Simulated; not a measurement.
Reaction (redistribution): `NB(F)Cl` + `OC1(O)BC1` → `NBCl` + `OC1(O)CB1F`

Program: an electronic-structure code. Geometries: PBE0-D4/def2-TZVP. ΔE: electronic, gas phase. CCSD(T)/CBS adds triple-zeta CCSD(T) − MP2 to the extrapolated MP2 energy (def2 sets, frozen cores). Functionals use def2-TZVPP. One conformer a species, not always the lowest.

`NB(F)Cl`:

Z-matrix (Å, degrees):
```
N
B 1 1.388
H 1 1.003 2 122.7
H 1 1.005 2 122.0 3 180.0
F 2 1.328 1 120.6 3 -180.0
Cl 2 1.766 1 121.2 3 -0.0
```

`OC1(O)BC1`:

Cartesian coordinates in Å:
```
O -0.839 -0.077 1.438
C 0.067 -0.061 0.396
O 1.196 -0.865 0.582
B 0.278 1.155 -0.523
C -0.433 -0.106 -1.036
H -1.243 -0.953 1.466
H 1.700 -0.489 1.312
H 0.767 2.208 -0.754
H -1.516 -0.032 -1.123
H 0.023 -0.780 -1.758
```

`NBCl`:

Cartesian coordinates in Å:
```
N -0.043 -0.420 0.638
B 0.035 0.463 -0.423
Cl 0.093 -0.159 -2.077
H -0.078 -0.107 1.593
H -0.070 -1.419 0.522
H 0.064 1.641 -0.252
```

`OC1(O)CB1F`:

Z-matrix (Å, degrees):
```
C
O 1 1.385
C 1 1.574 2 116.0
O 1 1.385 2 116.0 3 -141.3
B 1 1.529 2 118.7 3 67.2
H 2 0.965 1 109.0 3 62.3
H 3 1.088 1 116.4 2 -1.3
H 3 1.088 1 116.3 2 -140.2
H 4 0.965 1 109.0 2 78.9
F 5 1.304 1 150.6 2 75.5
```

Q: Is it downhill or uphill in electronic energy at CCSD(T)/CBS, and by how much? (Best estimate.)

A: The calculation gave: Uphill: ΔE = +14.6 kJ/mol.

Q: What do these levels give: r2SCANh-D4, ωB97M-V, r2SCANh, HF/def2-TZVPP, SCS-MP2/def2-QZVPP, CCSD/CBS(def2)? (Estimate.)

A: Computed: r2SCANh-D4 18.5, ωB97M-V 15.4, r2SCANh 18.5, HF/def2-TZVPP 22.4, SCS-MP2/def2-QZVPP 14.8, CCSD/CBS(def2) 16.4 kJ/mol.

Largest T1 diagnostic among the species: 0.013.

In def2-TZVPP, CCSD(T) changes the Hartree–Fock value by −8.6 kJ/mol (the triples alone add −1.9 kJ/mol) and MP2 changes it by −7.8 kJ/mol. From PBE to PBE0 (25 % exact exchange), in def2-TZVPP and without D4, ΔE moves by +4.1 kJ/mol.

Wall-clock times of runs on species here (6 to 10 atoms): PBE0-D4/def2-TZVPP single point (4 runs), 2.5 to 3.3 s each; r2SCANh-D4/def2-TZVPP single point (4 runs), 3.6 to 6 s each; wB97M-V/def2-TZVPP single point (4 runs), 10 to 15 s each; PBE0-D4/def2-TZVP relaxation (4 runs), 18 to 44 s each; PBE0-D4/def2-TZVP vibrational analysis (4 runs), 80 s to 2.6 min each; CCSD(T)/def2-TZVPP single point (4 runs), 26 s to 3.1 min each. They ran on 2 to 4 threads of Arm Neoverse V1 or Arm Neoverse V2 (where recorded). Some hosts were shared, so the times are rough. The program was a development build.
